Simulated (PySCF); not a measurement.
Isomers of [C6H11F3N]+ (charge +1), mass 154.084 u with the commonest isotopes. Method: PBE0-D3(BJ)/def2-SVP geometry optimisation, gas phase in PySCF. One conformer each, none proved a minimum here; rigid rotors.

Question: Order these by radius of gyration √(Σ m r²/M), smallest first.
A. `[CH2:1]=[CH:2][CH2:3][C@H:4]([NH2+:5][CH3:6])[C:7]([F:8])([F:9])[F:10]` (charge +1) with C1–C2–C3–C4 107°, C2–C3–C4–N5 -55°, C3–C4–N5–C6 154°
B. `[F:1][C:2]([F:3])([F:4])[CH2:5][NH+:6]1[CH2:7][CH2:8][CH2:9][CH2:10]1` (charge +1) with C2–C5–N6–C7 -167°, C5–N6–C7–C8 -170°, N6–C7–C8–C9 34°, C7–C8–C9–C10 -14°, C8–C9–C10–N6 -11°
C. `[CH3:1]/[CH:2]=[N+:3](\[CH3:4])[CH2:5][CH2:6][C:7]([F:8])([F:9])[F:10]` (charge +1) with C2–N3–C5–C6 -107°, N3–C5–C6–C7 56°

Answer: C (2.143 Å), A (2.212 Å), B (2.276 Å).

Question: Order these by out-of-plane moment Σ m c² = (Ia + Ib − Ic)/2, largest first.
A. `[CH3:1]/[CH:2]=[N+:3](\[CH3:4])[CH2:5][CH2:6][C:7]([F:8])([F:9])[F:10]` (charge +1) with C2–N3–C5–C6 -107°, N3–C5–C6–C7 56°
B. `[F:1][C:2]([F:3])([F:4])[CH2:5][NH+:6]1[CH2:7][CH2:8][CH2:9][CH2:10]1` (charge +1) with C2–C5–N6–C7 -167°, C5–N6–C7–C8 -170°, N6–C7–C8–C9 34°, C7–C8–C9–C10 -14°, C8–C9–C10–N6 -11°
C. `[CH2:1]=[CH:2][CH2:3][C@H:4]([NH2+:5][CH3:6])[C:7]([F:8])([F:9])[F:10]` (charge +1) with C1–C2–C3–C4 107°, C2–C3–C4–N5 -55°, C3–C4–N5–C6 154°

Answer: A (90.45 u·Å²), C (63.28 u·Å²), B (57.58 u·Å²).

Question: Order these by rotational constant A, smallest first.
A. `[CH2:1]=[CH:2][CH2:3][C@H:4]([NH2+:5][CH3:6])[C:7]([F:8])([F:9])[F:10]` (charge +1) with C1–C2–C3–C4 107°, C2–C3–C4–N5 -55°, C3–C4–N5–C6 154°
B. `[CH3:1]/[CH:2]=[N+:3](\[CH3:4])[CH2:5][CH2:6][C:7]([F:8])([F:9])[F:10]` (charge +1) with C2–N3–C5–C6 -107°, N3–C5–C6–C7 56°
C. `[CH3:1][NH2+:2][C@H:3]1[CH2:4][C@@H:5]([C:6]([F:7])([F:8])[F:9])[CH2:10]1` (charge +1) with C1–N2–C3–C4 75°, N2–C3–C4–C5 104°, C3–C4–C5–C6 -106°, C4–C5–C10–C3 -10°, N2–C3–C10–C5 -105°
D. `[F:1][C:2]([F:3])([F:4])[CH2:5][NH+:6]1[CH2:7][CH2:8][CH2:9][CH2:10]1` (charge +1) with C2–C5–N6–C7 -167°, C5–N6–C7–C8 -170°, N6–C7–C8–C9 34°, C7–C8–C9–C10 -14°, C8–C9–C10–N6 -11°

Answer: A (1843 MHz), B (2164 MHz), C (2306 MHz), D (2959 MHz).

| SMILES | point group | Ia (u·Å²) | Ib (u·Å²) | Ic (u·Å²) | κ | μa (D) | μb (D) | μc (D) |
| --- | --- | --- | --- | --- | --- | --- | --- | --- |
| C/C=[N+](\C)CCC(F)(F)F | C1 | 233.49 | 564.66 | 617.25 | -0.89 | 7.34 | 2.62 | 0.95 |
| C=CC[C@H]([NH2+]C)C(F)(F)F | C1 | 274.27 | 542.93 | 690.65 | -0.64 | 4.92 | 4.68 | 0.04 |
| FC(F)(F)C[NH+]1CCCC1 | C1 | 170.79 | 684.75 | 740.39 | -0.95 | 6.23 | 1.94 | 0.91 |
| C[NH2+][C@H]1C[C@@H](C(F)(F)F)C1 | C1 | 219.13 | 570.36 | 608.79 | -0.92 | 9.38 | 1.05 | 0.84 |

Timing: 4 timed runs behind this (PBE0-D3(BJ)/def2-SVP geometry optimisation; inputs of 21 atoms) took 2.8 to 4.2 min of wall time each, on one thread of Intel Xeon Platinum 8488C or Intel Xeon at 2.8 GHz (where recorded). Some hosts were shared with other jobs, which can slow a run.
